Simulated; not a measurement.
Initial-state core-level shifts of the thorium ion Th+ when its valence configuration changes from [Rn] 6d1 7s2. Method: scalar-relativistic Kohn-Sham, LDA (Slater exchange, Perdew-Wang correlation), spin-polarised, spherical densities, finite nucleus; open shells are filled with parallel spins first (spin-orbit coupling, left out, can overturn this in heavy ions); Fermi nuclear charge, rms radius 5.7848 fm; computed with a radial shooting solver on a logarithmic mesh with Libxc functionals. Shifts are changes of the shell-averaged eigenvalues in eV (positive: less bound); the change of the density at the nucleus, which sets a Mossbauer isomer shift, is in e/bohr^3, on a base of 5.703e+06.

valence           3s       3p      5s      6s  density at nucleus
5f1 6d1 7s1   +6.234   +6.231  +6.064  +4.229              -266.8
5f1 7s2       +4.893   +4.891  +4.735  +2.889               -98.7
6d1 7s1 7p1   -1.202   -1.202  -1.197  -1.160              -161.7
6d1.5 7s1.5   +0.797   +0.797  +0.782  +0.741               -95.8
6d2 7s1       +1.596   +1.596  +1.567  +1.489              -184.9
6d1 7p2       -2.460   -2.459  -2.444  -2.359              -339.5
5f2 7s1      +10.004  +10.000  +9.777  +6.615              -332.1
5f2 7p1       +8.852   +8.849  +8.624  +5.412              -475.7
5f1 6d1 7p1   +4.972   +4.970  +4.805  +2.976              -420.7

Time and hardware: 10 timed runs behind this took 0.33 to 0.37 s of wall time each (median 0.35 s), on one thread (processor not recorded).
